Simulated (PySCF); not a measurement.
Someone meant to run PySCF with WB97X/6-31G on Cl$_{4}$Se (SMILES Cl[Se](Cl)(Cl)Cl), singlet, geometry from GFN2-xTB.

Here is a job for PySCF.
```python
from pyscf import gto, scf, dft

mol = gto.Mole()
mol.atom = '''
    Se   -0.005021    0.002213    0.442968
    Cl    1.063089   -1.323282   -0.823736
    Cl    1.812732    1.453623    0.412643
    Cl   -1.043997    1.314867   -0.860797
    Cl   -1.821783   -1.449634    0.385953
'''
mol.basis = '6-31g'
mol.charge = 0
mol.spin = 0
mol.verbose = 4
mol.build()

mf = dft.RKS(mol)
mf.xc = 'wb97x'
mf.omega = 0
mf.kernel()
```

It wrote (shortened):

```
PySCF version 2.14.0

[INPUT] verbose = 4
[INPUT] num. atoms = 5
[INPUT] num. electrons = 102
[INPUT] charge = 0
[INPUT] spin (= nelec alpha-beta = 2S) = 0
[INPUT] symmetry False subgroup None
[INPUT] Mole.unit = angstrom
[INPUT] Symbol           X                Y                Z      unit          X                Y                Z       unit  Magmom
[INPUT]  1 Se    -0.005021000000   0.002213000000   0.442968000000 AA   -0.009488314871   0.004181963914   0.837088201946 Bohr   0.0
[INPUT]  2 Cl     1.063089000000  -1.323282000000  -0.823736000000 AA    2.008947056038  -2.500640565567  -1.556635438945 Bohr   0.0
[INPUT]  3 Cl     1.812732000000   1.453623000000   0.412643000000 AA    3.425567017235   2.746949358369   0.779782257219 Bohr   0.0
[INPUT]  4 Cl    -1.043997000000   1.314867000000  -0.860797000000 AA   -1.972868404868   2.484738520228  -1.626670578847 Bohr   0.0
[INPUT]  5 Cl    -1.821783000000  -1.449634000000   0.385953000000 AA   -3.442670928389  -2.739411240858   0.729345466954 Bohr   0.0

nuclear repulsion = 824.81769281184
number of shells = 39
number of NR pGTOs = 274
number of NR cGTOs = 79
basis = 6-31g
ecp = {}

******** <class 'pyscf.dft.rks.RKS'> ********
method = RKS
initial guess = minao
damping factor = 0
level_shift factor = 0
DIIS = <class 'pyscf.scf.diis.CDIIS'>
diis_start_cycle = 1
diis_space = 8
diis_damp = 0
SCF conv_tol = 1e-09
SCF conv_tol_grad = None
SCF max_cycles = 50
direct_scf = True
direct_scf_tol = 1e-13
XC library pyscf.dft.libxc version 7.1.2
    S. Lehtola, C. Steigemann, M. J. T. Oliveira, and M. A. L. Marques,  SoftwareX 7, 1–5 (2018)
XC functionals = wb97x
    J.-D. Chai and M. Head-Gordon,  J. Chem. Phys. 128, 084106 (2008)
radial grids:
    Treutler-Ahlrichs [JCP 102, 346 (1995); DOI:10.1063/1.469408] (M4) radial grids

becke partition: Becke, JCP 88, 2547 (1988); DOI:10.1063/1.454033
pruning grids: <function nwchem_prune>
grids dens level: 3
symmetrized grids: False
atomic radii adjust function: <function treutler_atomic_radii_adjust>
small_rho_cutoff = 0
Set gradient conv threshold to 3.16228e-05
Initial guess from minao.
tot grids = 95944
init E= -4392.3971389658
  HOMO = -0.73804131746956  LUMO = -0.426399221000276  gap/eV = 8.48021
cycle= 1 E= -4393.95258068397  delta_E= -1.56  |g|= 1.01  |ddm|= 4.38
  HOMO = -0.653177410687833  LUMO = -0.386344661749443  gap/eV = 7.26089
cycle= 2 E= -4394.17469281312  delta_E= -0.222  |g|= 0.25  |ddm|= 2.23
  HOMO = -0.62315466399309  LUMO = -0.2696003656163  gap/eV = 9.62070
cycle= 3 E= -4394.20149205243  delta_E= -0.0268  |g|= 0.0727  |ddm|= 0.82
  HOMO = -0.625852924680203  LUMO = -0.274838352014352  gap/eV = 9.55159
cycle= 4 E= -4394.20443538463  delta_E= -0.00294  |g|= 0.0304  |ddm|= 0.18
  HOMO = -0.619158354277979  LUMO = -0.263707093264052  gap/eV = 9.67232
cycle= 5 E= -4394.20566942844  delta_E= -0.00123  |g|= 0.00646  |ddm|= 0.188
  HOMO = -0.618870768158497  LUMO = -0.266071303581214  gap/eV = 9.60016
cycle= 6 E= -4394.20574949152  delta_E= -8.01e-05  |g|= 0.0018  |ddm|= 0.0507
  HOMO = -0.619228148131393  LUMO = -0.265829310543848  gap/eV = 9.61647
cycle= 7 E= -4394.20575716386  delta_E= -7.67e-06  |g|= 0.000536  |ddm|= 0.0162
  HOMO = -0.619273348191412  LUMO = -0.266055533925132  gap/eV = 9.61155
cycle= 8 E= -4394.20575783354  delta_E= -6.7e-07  |g|= 0.000138  |ddm|= 0.00486
  HOMO = -0.619311087864274  LUMO = -0.266057401111227  gap/eV = 9.61252
cycle= 9 E= -4394.20575786786  delta_E= -3.43e-08  |g|= 5.27e-05  |ddm|= 0.000885
  HOMO = -0.619310476849966  LUMO = -0.266044607653296  gap/eV = 9.61285
cycle= 10 E= -4394.2057578735  delta_E= -5.64e-09  |g|= 1.57e-05  |ddm|= 0.000359
  HOMO = -0.619311477726161  LUMO = -0.266040783021752  gap/eV = 9.61299
cycle= 11 E= -4394.205757874  delta_E= -4.98e-10  |g|= 3.36e-06  |ddm|= 0.000115
  HOMO = -0.619311133034627  LUMO = -0.266041479476192  gap/eV = 9.61296
Extra cycle  E= -4394.20575787404  delta_E= -4.46e-11  |g|= 1.62e-06  |ddm|= 1.1e-05
converged SCF energy = -4394.20575787404
```

Problem. Diagnose this run.

Solution. mf.omega = 0 was set on a range-separated functional. The run ends without an error, but with the wrong result: -4394.20576 Eh against -4241.75513 Eh for the correct input (-152.45 Eh). Mend: drop the line.
```diff
 mf.xc = 'wb97x'
-mf.omega = 0
 mf.kernel()
```
